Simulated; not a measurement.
Q: Isoelectronic series with 47 electrons, each ion in its NIST ground configuration. Method: Dirac Kohn-Sham, PBE, spin-unpolarised, spherical densities, point nucleus; open shells are shared between the two j in proportion to 2j + 1; computed with a radial shooting solver on a logarithmic mesh with Libxc functionals. Total energies (hartree) and orbital eigenvalues (eV) (* marks an orbital that is empty in some or all of the ions):

ion    configuration  E (hartree)     5s1/2*      4d5/2      4d3/2
Ag     [Kr] 4d10 5s1  -5317.24063    -4.4061    -7.2255    -7.7823
In2+   [Kr] 4d10 5s1  -5882.31012   -23.6676   -36.1728   -37.0458
Sb4+   [Kr] 4d10 5s1  -6480.07733   -49.7716   -75.3456   -76.6201
I6+    [Kr] 4d10 5s1  -7110.74717   -81.6947  -123.1037  -124.8756
Cs8+   [Kr] 4d10 5s1   -7774.6272  -119.0466  -178.7867  -181.1651
La10+  [Kr] 4d10 5s1   -8472.0874  -161.6390  -242.0502  -245.1581
Pr12+  [Kr] 4d10 5s1   -9203.5476  -209.3752  -312.6886  -316.6633
Pm14+  [Kr] 4d10 5s1   -9969.4721  -262.2086  -390.5684  -395.5630
Eu16+  [Kr] 4d10 4f1  -10770.8808  -315.9196  -466.0542  -472.1210
Tb18+  [Kr] 4d10 4f1  -11607.9443  -378.4806  -557.1827  -564.6046
Ho20+  [Kr] 4d10 4f1  -12481.2094  -446.1716  -655.3987  -664.3794
Tm22+  [Kr] 4d10 4f1  -13391.3199  -519.0231  -760.6555  -771.4179
Lu24+  [Kr] 4d10 4f1  -14338.9729  -597.0782  -872.9198  -885.7067
Ta26+  [Kr] 4d10 4f1  -15324.9232  -680.3917  -992.1675  -1007.243
Re28+  [Kr] 4d10 4f1  -16349.9883  -769.0282  -1118.381  -1136.031
Ir30+  [Kr] 4d10 4f1  -17415.0545  -863.0621  -1251.549  -1272.083
Tl34+  [Kr] 4d10 4f1  -19669.1235  -1067.668  -1538.716  -1566.043
Bi36+  [Kr] 4d10 4f1  -20860.3128  -1178.438  -1692.707  -1723.996
At38+  [Kr] 4d10 4f1  -22095.8976  -1295.003  -1853.634  -1889.297

Estimate the row of Au32+ ([Kr] 4d10 4f1).

A: E (hartree) -18521.0841; 5s1/2* -962.5775; 4d5/2 -1391.662; 4d3/2 -1415.414.

Run times: 20 timed runs behind this needed 0.13 to 0.16 s of wall time each (median 0.14 s), on one thread (processor not recorded).
